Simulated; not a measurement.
`CB[SiH2]BC` + `CCOCN` → `CBOCN` + `CB[SiH2]CC`  (formal exchange of groups at a B–Si bond)

Calculated with an electronic-structure code (gas phase, PBE0-D4/def2-TZVP geometries, no zero-point term in ΔE). CCSD(T)/CBS is the MP2 limit (def2-TZVPP, def2-QZVPP) plus CCSD(T) − MP2 in def2-TZVPP, frozen cores. One conformer a species, not always the lowest.

`CB[SiH2]BC`:

Z-matrix (Å, degrees):
```
C
B 1 1.552
H 1 1.091 2 116.2
H 1 1.104 2 103.9 3 116.6
H 1 1.094 2 113.9 3 -129.7
Si 2 2.017 1 123.4 3 -14.9
H 2 1.201 1 118.5 3 164.5
B 6 2.017 2 102.0 1 94.9
H 6 1.494 2 111.3 1 -24.4
H 6 1.494 2 111.6 1 -146.2
C 8 1.552 6 123.3 2 94.3
H 8 1.201 6 118.2 2 -85.2
H 11 1.091 8 116.2 6 -15.3
H 11 1.104 8 103.8 6 101.2
H 11 1.094 8 114.0 6 -145.1
```

`CCOCN`:

Cartesian coordinates in Å:
```
C -1.636 1.399 -0.393
C -0.261 0.810 -0.583
O -0.103 -0.274 0.297
C 1.168 -0.888 0.182
N 1.316 -1.981 1.075
H -1.785 2.246 -1.066
H -1.766 1.746 0.634
H -2.404 0.652 -0.601
H 0.513 1.570 -0.389
H -0.126 0.475 -1.624
H 1.306 -1.243 -0.850
H 1.950 -0.143 0.390
H 0.618 -2.691 0.894
H 1.210 -1.679 2.034
```

`CBOCN`:

Cartesian coordinates in Å:
```
C 0.839 -1.732 1.384
B 0.511 -0.333 0.778
O -0.623 -0.162 0.064
C -0.898 1.073 -0.572
N -0.361 1.073 -1.901
H 0.075 -2.484 1.180
H 0.984 -1.659 2.468
H 1.796 -2.090 0.986
H 1.235 0.619 0.942
H -0.435 1.892 -0.013
H -1.988 1.184 -0.526
H -0.969 0.612 -2.564
H -0.166 2.009 -2.226
```

`CB[SiH2]CC`:

Z-matrix (Å, degrees):
```
C
B 1 1.554
H 1 1.091 2 116.7
H 1 1.094 2 113.7 3 129.6
H 1 1.104 2 103.8 3 -117.3
Si 2 2.020 1 124.8 3 17.7
H 2 1.202 1 117.4 3 -167.5
C 6 1.885 2 114.5 1 -16.4
H 6 1.498 2 106.8 1 105.3
H 6 1.495 2 110.1 1 -139.5
C 8 1.526 6 112.9 2 -65.7
H 8 1.095 6 108.8 2 171.5
H 8 1.096 6 108.3 2 56.7
H 11 1.093 8 111.8 6 179.2
H 11 1.093 8 111.3 6 -60.6
H 11 1.094 8 111.6 6 59.0
```

```json
{"species": "`CB[SiH2]BC`", "CCSD(T)/CBS(def2) energy (Eh)": "-420.75180"}
{"species": "`CCOCN`", "CCSD(T)/CBS(def2) energy (Eh)": "-249.43769"}
{"species": "`CBOCN`", "CCSD(T)/CBS(def2) energy (Eh)": "-235.63085"}
{"species": "`CB[SiH2]CC`", "CCSD(T)/CBS(def2) energy (Eh)": "-434.63780"}
```

Task: Work out ΔE.

Result: ΔE = (-235.63085) + (-434.63780) − (-420.75180) − (-249.43769) = -0.07916 Eh = -207.8 kJ/mol.

Largest T1 diagnostic among the species: 0.013.

From PBE to PBE0 (25 % exact exchange), in def2-TZVPP and without D4, ΔE moves by −6.4 kJ/mol. The D4 term adds −3.3 kJ/mol with B3LYP and −1.8 kJ/mol with PBE0; it sums over pairs of atoms, weighted by their polarisabilities, and B3LYP, whose exchange is more repulsive, gets the larger term.

B3LYP here is the variant with VWN-RPA as its local correlation; programs differ in this.

Wall times of runs on species here (13 to 16 atoms): PBE0-D4/def2-TZVPP single point (4 runs), 2 to 3.2 s each; MP2/def2-QZVPP single point (4 runs), 22 to 36 s each; PBE0-D4/def2-TZVP relaxation (4 runs), 19 to 88 s each; CCSD(T)/def2-TZVPP single point (4 runs), 2.9 to 13 min each. They ran on 4 threads of various Arm Neoverse and Intel Xeon processors. The hosts were shared with other jobs. The program was a development build.
